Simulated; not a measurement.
Problem. The mean radii <r> (bohr) of the occupied orbitals of an atom or ion are listed with their occupations. All-electron calculation, Dirac Kohn-Sham, exchange-only PBE, spin-unpolarised, spherical densities, finite nucleus; Fermi nuclear charge, rms radius of each element as measured or else 0.836 A^(1/3) + 0.57 fm. Program: a radial shooting solver on a logarithmic mesh with Libxc functionals.

| orbital | occ. | <r> |
|---|---|---|
| 1s1/2 | 2 | 0.01281 |
| 2s1/2 | 2 | 0.05260 |
| 2p1/2 | 2 | 0.04229 |
| 2p3/2 | 4 | 0.05288 |
| 3s1/2 | 2 | 0.1320 |
| 3p1/2 | 2 | 0.1229 |
| 3p3/2 | 4 | 0.1395 |
| 3d3/2 | 3 | 0.1188 |

Name the element and its charge. Open shells, if any, fill j = l - 1/2 first.

Solution. Z = 96, curium, charge +75: Cm75+ in [Ar] 3d3. The 1s radius gives Z: for a bare nucleus <r> = (2 gamma + 1)/(2Z) with gamma = sqrt(1 - (Z/c)^2), 0.01264 bohr for Z = 96, and screening makes it slightly larger (0.01281 here). The occupations add up to 21, and the charge is Z minus that.

Run time: the run behind this took 0.05 s of wall time on one thread (processor not recorded).
